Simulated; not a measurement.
All-electron atom: Cm I in [Rn] 5f7 6d1 7s2. Method: scalar-relativistic Kohn-Sham, LDA (Slater exchange, Perdew-Wang correlation), spin-unpolarised, spherical densities, finite nucleus; Fermi nuclear charge, rms radius 5.8153 fm; computed with a radial shooting solver on a logarithmic mesh with Libxc functionals.

Normalised radial functions P(r) = r R(r), r in bohr:

```
   r/bohr * 6s, o 5f, + 6d (the largest magnitude, 1.01, reaches the edge; | marks zero, & curves that meet)
 0.001888                             &  *
   0.0026                             &  *
 0.003581                             &   *
 0.004931                             &   *
 0.006736                             &  *
 0.009277                             &  *
  0.01278                             &*
  0.01759                           * &
  0.02423                         *   o+
  0.03337                       *     o+
  0.04595                         *   |o+
  0.06328                             |*o+
  0.08714                             |  +o  *
     0.12                             | +   * o
   0.1653                          * +|           o
   0.2276                  *      +   |            o
   0.3134                          &  |        o
   0.4316                          o  | +          *
   0.5944            o                |      +    *
   0.8186    o              *         |   +
    1.118  *  o                   +   |
     1.54     *     o     +           |
    2.121             +    *o         |
    2.921              +         o *  |
    4.022                  +        o *
    5.539                       +    o*
    7.628                          +  &
     10.5                            +&
```

6s: eigenvalue -56.118 eV, 5 radial nodes at r = 0.0142, 0.0591, 0.152, 0.333, 0.716 bohr, <r> = 1.34 bohr, 90 % of the charge inside 1.91 bohr. 5f: eigenvalue -6.946 eV, 1 radial node at r = 0.400 bohr, <r> = 1.23 bohr, 90 % of the charge inside 1.98 bohr. 6d: eigenvalue -2.186 eV, 3 radial nodes at r = 0.146, 0.386, 0.979 bohr, <r> = 3.17 bohr, 90 % of the charge inside 5.12 bohr.

Cost: the calculation behind this took 0.18 s on one thread (processor not recorded).
